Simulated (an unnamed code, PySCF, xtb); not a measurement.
Two conformers of C4H6S (SMILES C=CSC=C), B3LYP-D3(BJ)/def2-TZVP minima.
Conformer 1 (charge 0, multiplicity 1):
```xyz
11

C      2.27515    -0.31949    -0.09485
C      1.10543     0.05724     0.40943
S      0.16282     1.38706    -0.24097
C     -1.48581     0.82669    -0.03454
C     -1.91168    -0.40458     0.23256
H      2.87410    -1.06909     0.40574
H      2.67438     0.11342    -1.00297
H      0.70415    -0.39053     1.31212
H     -2.18902     1.64352    -0.15208
H     -2.96888    -0.59731     0.35525
H     -1.24063    -1.24694     0.32813
```
Conformer 2 (charge 0, multiplicity 1):
```csv
atom,x (Å),y (Å),z (Å)
C,-1.6092,0.5431,0.3296
C,-1.3964,-0.1980,-0.7533
S,-0.0636,-1.2555,-1.1820
C,1.3453,-0.8123,-0.2346
C,1.6527,0.3164,0.3967
H,-2.5348,1.0956,0.4219
H,-0.9089,0.6105,1.1475
H,-2.1496,-0.2454,-1.5328
H,2.0545,-1.6332,-0.2512
H,0.9993,1.1743,0.4271
H,2.6108,0.4046,0.8915
```

No zero-point or thermal terms.

Frozen-core correlation. Rows in 6-311+G**, 6-31G*, LANL2DZ carry no dispersion term and start afresh at each structure (6-31G* with six Cartesian d functions). LANL2DZ brings its own core potentials from Na on.

Codes used: unnamed code (Gaussian orbitals); PySCF for 6-311+G** rows, 6-31G* rows, LANL2DZ rows, M06-2X; xtb for the GFN methods. Each number belongs to the level named beside it.

```csv
level,electronic energy of conformer 2 less that of conformer 1 (kcal/mol)
GFN1-xTB,0.51
B97M-V/def2-TZVPP,2.94
B3LYP/6-31G*,2.93
B3LYP/6-311+G**,3.06
B3LYP/LANL2DZ,(withheld)
B3LYP/def2-TZVPP,2.97
M06-2X/def2-TZVPP,2.87
wB97M-V/def2-TZVPP,3.04
SCS-MP2/cc-pV(D+d)Z,(withheld)
```

Task: Some entries are withheld; supply them.

Result: 
- B3LYP/LANL2DZ, electronic energy of conformer 2 less that of conformer 1 (kcal/mol): 2.36
- SCS-MP2/cc-pV(D+d)Z, electronic energy of conformer 2 less that of conformer 1 (kcal/mol): 3.27

The unnamed code is a first-principles code.
